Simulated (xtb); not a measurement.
C5H5Ga (SMILES [Ga+].c1cc[cH-]c1), singlet, geometry from GFN2-xTB (such geometries of metal compounds can be far from the true shape); GFN2-xTB run with xtb.

Input for xtb:
```
$ xtb mol.xyz --gfn 2 --hess --json

# file mol.xyz
11

Ga     0.82046811     0.07834816    -0.84393474
C     -0.22664510    -1.09131291     1.11797043
C     -1.23694331    -0.96981387     0.14704436
C     -1.52780411     0.39740014    -0.00880099
C     -0.69726776     1.12088583     0.86580735
C      0.10689274     0.20081057     1.56219039
H      0.14049946    -2.01641121     1.53457804
H     -1.77666302    -1.78585216    -0.30787105
H     -2.32860640     0.80860100    -0.60360638
H     -0.75256370     2.18150219     1.05606823
H      0.77342765     0.43554862     2.37753887
```

The log (banner, timings and long lists left out):

```
   ID    Z sym.   atoms
    1   31 Ga     1
    2    6 C      2-6
    3    1 H      7-11

           -------------------------------------------------
          |                Calculation Setup                |
           -------------------------------------------------

           -------------------------------------------------
          |                 G F N 2 - x T B                 |
           -------------------------------------------------

          ...................................................
          :                      SETUP                      :
          :.................................................:
          :  # basis functions                  35          :
          :  # atomic orbitals                  34          :
          :  # shells                           18          :
          :  # electrons                        28          :
          :  max. iterations                   250          :
          :  Hamiltonian                  GFN2-xTB          :
          :  restarted?                      false          :
          :  GBSA solvation                  false          :
          :  PC potential                    false          :
          :  electronic temp.          300.0000000     K    :
          :  accuracy                    1.0000000          :
          :  -> integral cutoff          0.2500000E+02      :
          :  -> integral neglect         0.1000000E-07      :
          :  -> SCF convergence          0.1000000E-05 Eh   :
          :  -> wf. convergence          0.1000000E-03 e    :
          :  Broyden damping             0.4000000          :
          :  net charge                          0          :
          :  unpaired electrons                  0          :
          ...................................................

 iter      E             dE          RMSdq      gap      omega  full diag
   1    -14.6663904 -0.146664E+02  0.304E+00    5.07       0.0  T
   2    -14.6761049 -0.971450E-02  0.188E+00    5.40       1.0  T
   3    -14.6771568 -0.105187E-02  0.823E-01    5.12       1.0  T
   4    -14.6772726 -0.115871E-03  0.366E-01    4.98       1.0  T
   5    -14.6772323  0.403095E-04  0.293E-01    5.14       1.0  T
   6    -14.6773171 -0.847720E-04  0.529E-02    5.04       1.0  T
   7    -14.6773207 -0.362732E-05  0.254E-03    5.05      11.9  T
   8    -14.6773207  0.357802E-07  0.516E-03    5.06       5.8  T
   9    -14.6773207 -0.369571E-07  0.403E-04    5.05      74.8  T
  10    -14.6773207 -0.278209E-09  0.196E-04    5.05     153.6  T

   *** convergence criteria satisfied after 10 iterations ***

         :::::::::::::::::::::::::::::::::::::::::::::::::::::
         ::                     SUMMARY                     ::
         :::::::::::::::::::::::::::::::::::::::::::::::::::::
         :: total energy             -14.434329953656 Eh    ::
         :: gradient norm              0.000002537654 Eh/a0 ::
         :: HOMO-LUMO gap              5.054427508662 eV    ::
         ::.................................................::
         :: SCC energy               -14.677316389759 Eh    ::
         :: -> isotropic ES            0.010523787951 Eh    ::
         :: -> anisotropic ES          0.004646979829 Eh    ::
         :: -> anisotropic XC          0.008157688316 Eh    ::
         :: -> dispersion             -0.008082088217 Eh    ::
         :: repulsion energy           0.242986436103 Eh    ::
         :: add. restraining           0.000000000000 Eh    ::
         :: total charge               0.000000000000 e     ::
         :::::::::::::::::::::::::::::::::::::::::::::::::::::

           -------------------------------------------------
          |                Numerical Hessian                |
           -------------------------------------------------
step length          :   0.00500
SCC accuracy         :   0.30000
Hessian scale factor :   1.00000
frozen atoms in %    :   0.00000    0
RMS gradient         :   0.00000
[...]
  33:  1.35
 Raman intensities (Ä⁴*amu⁻¹)
   1:  0.00   2:  0.00   3:  0.00   4:  0.00   5:  0.00   6:  0.00   7:  0.00   8:  0.00
   9:  0.00  10:  0.00  11:  0.00  12:  0.00  13:  0.00  14:  0.00  15:  0.00  16:  0.00
  17:  0.00  18:  0.00  19:  0.00  20:  0.00  21:  0.00  22:  0.00  23:  0.00  24:  0.00
  25:  0.00  26:  0.00  27:  0.00  28:  0.00  29:  0.00  30:  0.00  31:  0.00  32:  0.00
  33:  0.00
 output can be read by thermo (or use thermo option).
 writing <g98.out> molden fake output.
 recommended (thermochemical) frequency scaling factor: 1.0
           -------------------------------------------------
          |             Thermodynamic Functions             |
           -------------------------------------------------

c5v symmetry found (for desy threshold:  0.10E+00) used in thermo

          ...................................................
          :                      SETUP                      :
          :.................................................:
          :  # frequencies                          27      :
          :  # imaginary freq.                       0      :
          :  linear?                             false      :
          :  only rotor calc.                    false      :
          :  symmetry                              c5v      :
          :  rotational number                       5      :
          :  scaling factor                  1.0000000      :
          :  rotor cutoff                   50.0000000 cm⁻¹ :
          :  imag. cutoff                  -20.0000000 cm⁻¹ :
          :.................................................:

    mode    ω/cm⁻¹     T·S(HO)/kcal·mol⁻¹    T·S(FR)/kcal·mol⁻¹   T·S(vib)
   ------------------------------------------------------------------------
       1    173.35    -0.71522 ( 99.31%)    -0.68808 (  0.69%)    -0.71504
       2    173.38    -0.71511 ( 99.31%)    -0.68803 (  0.69%)    -0.71493
       3    199.58    -0.63714 ( 99.61%)    -0.64636 (  0.39%)    -0.63718
   ------------------------------------------------------------------------

   temp. (K)  partition function   enthalpy   heat capacity  entropy
                                   cal/mol     cal/K/mol   cal/K/mol   J/K/mol
 298.15  VIB   7.26                 1854.849     14.870     10.160
         ROT  0.358E+05              888.752      2.981     23.820
         INT  0.260E+06             2743.602     17.851     33.980
         TR   0.151E+28             1481.254      4.968     40.590
         TOT                        4224.8556    22.8192    74.5697   311.9995

       T/K    H(0)-H(T)+PV         H(T)/Eh          T*S/Eh         G(T)/Eh
   ------------------------------------------------------------------------
    298.15    0.673274E-02    0.857370E-01    0.354305E-01    0.503065E-01
   ------------------------------------------------------------------------

         :::::::::::::::::::::::::::::::::::::::::::::::::::::
         ::                  THERMODYNAMIC                  ::
         :::::::::::::::::::::::::::::::::::::::::::::::::::::
         :: total free energy         -14.384023419352 Eh   ::
         ::.................................................::
         :: total energy              -14.434329953752 Eh   ::
         :: zero point energy           0.079004249446 Eh   ::
         :: G(RRHO) w/o ZPVE           -0.028697715046 Eh   ::
         :: G(RRHO) contrib.            0.050306534400 Eh   ::
         :::::::::::::::::::::::::::::::::::::::::::::::::::::

           -------------------------------------------------
          | TOTAL ENERGY              -14.434329953752 Eh   |
          | TOTAL ENTHALPY            -14.348592968298 Eh   |
          | TOTAL FREE ENERGY         -14.384023419352 Eh   |
          | GRADIENT NORM               0.000001268580 Eh/α |
          | HOMO-LUMO GAP               5.054519877290 eV   |
           -------------------------------------------------

normal termination of xtb
```
